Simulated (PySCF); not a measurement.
From one molecule to another.

First species: C6H9F2N.
Numbering: `[F:1][CH:2]([F:3])[C:4]1([C@H:5]2[CH2:6][NH:7]2)[CH2:8][CH2:9]1` (hydrogens: H10 on C2; H11 on C5; H12, H13 on C6; H14 on N7; H15, H16 on C8; H17, H18 on C9)

Structure used (PBE0-D3(BJ)/def2-SVP), in Å, numbered top down from 1:
```xyz
18
C6H9F2N angstrom
F     -0.9906   -2.2363   -0.9848
C     -1.1282   -0.8966   -1.1502
F     -0.5176   -0.5818   -2.3181
C     -0.5017   -0.1596   -0.0091
C      0.9504   -0.4792    0.1903
C      2.0156    0.3114   -0.4604
N      1.7268    0.4756    0.9559
C     -0.9913    1.2316    0.2578
C     -1.3603    0.1221    1.1907
H     -2.2056   -0.6726   -1.2533
H      1.1483   -1.5474    0.3407
H      2.9301   -0.2091   -0.7641
H      1.7378    1.1579   -1.0967
H      2.4187    0.0045    1.5343
H     -0.2368    1.9425    0.6032
H     -1.7615    1.6393   -0.4028
H     -0.8550    0.0939    2.1593
H     -2.3901   -0.2469    1.1983
```

Second species: CH₄GeNP.
SMILES: `N#[C][GeH2][PH2]`

Levels: CAM-B3LYP/def2-SVPD for dipole moment, HOMO energy, LUMO energy, HOMO–LUMO gap, static isotropic polarisability and electronic spatial extent ⟨r²⟩ about the centre of nuclear charge; TDDFT CAM-B3LYP/def2-SVPD for lowest singlet excitation; TDA CAM-B3LYP/def2-SVPD for lowest triplet excitation (Tamm–Dancoff); ΔSCF CAM-B3LYP/def2-SVPD for vertical ionisation energy; PBE0-D3(BJ)/def2-SVP for rotational constant A and rotational constant C. Geometries: PBE0-D3(BJ)/def2-SVP. Each species is one conformer at its optimised geometry, gas phase, non-relativistic unless stated. Electronic properties by PySCF.

Dipoles, sizes and rotational constants follow the conformer. The torsions of the flexible species, by atom-mapped SMILES:
- `[F:1][CH:2]([F:3])[C:4]1([C@H:5]2[CH2:6][NH:7]2)[CH2:8][CH2:9]1`: F1–C2–C4–C5 57°, C2–C4–C5–C6 91°
- `[N:1]#[C:2][GeH2:3][PH2:4]`: H–P4–Ge3–C2 165°, H–P4–Ge3–C2 72°

Values for the first species:

| Property | Result |
| --- | --- |
| Dipole moment | 1.19 D |
| HOMO energy | -8.86 eV |
| LUMO energy | 1.37 eV |
| HOMO–LUMO gap | 10.23 eV |
| Lowest singlet excitation | 6.88 eV |
| Lowest triplet excitation (Tamm–Dancoff) | 6.63 eV |
| Static isotropic polarisability | 74.9 au |
| Vertical ionisation energy | 9.68 eV |
| Electronic spatial extent ⟨r²⟩ about the centre of nuclear charge | 1120 bohr² |
| Rotational constant A | 2.231 GHz |
| Rotational constant C | 1.160 GHz |

(1) Estimate the same properties for the second species, and the change in each.

## Answers

(1) 
| property | first | second | second less first |
| --- | --- | --- | --- |
| dipole moment | 1.19 D | 4.31 D | +3.12 D |
| HOMO energy | -8.86 eV | -9.48 eV | -0.62 eV |
| LUMO energy | 1.37 eV | 0.08 eV | -1.29 eV |
| HOMO–LUMO gap | 10.23 eV | 9.56 eV | -0.67 eV |
| lowest singlet excitation | 6.88 eV | 6.59 eV | -0.29 eV |
| lowest triplet excitation (Tamm–Dancoff) | 6.63 eV | 5.32 eV | -1.31 eV |
| static isotropic polarisability | 74.9 au | 73.4 au | -1.5 au |
| vertical ionisation energy | 9.68 eV | 10.38 eV | +0.70 eV |
| electronic spatial extent ⟨r²⟩ about the centre of nuclear charge | 1120 bohr² | 684 bohr² | -436 bohr² |
| rotational constant A | 2.231 GHz | 5.960 GHz | +3.729 GHz |
| rotational constant C | 1.160 GHz | 1.651 GHz | +0.491 GHz |

On the first: The ΔSCF ionisation energy exceeds −ε(HOMO) by 0.82 eV with CAM-B3LYP. No computed singlet falls in the visible range (750 to 380 nm, 1.65 to 3.26 eV); S1 lies 3.62 eV above its blue end.

On the second: The polarisability is 10.88 Å³ as a volume (1 au = 0.148185 Å³), or 1.15 au for each of the 64 electrons. The dipole equals about 14.4 × 10⁻³⁰ C·m (1 D = 3.33564 × 10⁻³⁰ C·m). The calculation is non-relativistic and has no spin–orbit coupling, an omission that weighs most on germanium.

Wall times with 8 to 18 atoms in the input: PBE0-D3(BJ)/def2-SVP geometry optimisation (2 runs), 25 s to 5.6 min each; TDDFT CAM-B3LYP/def2-SVPD (2 runs), 24 s to 8.7 min each. They ran on one thread (processor not recorded). This isn't a like-for-like benchmark.
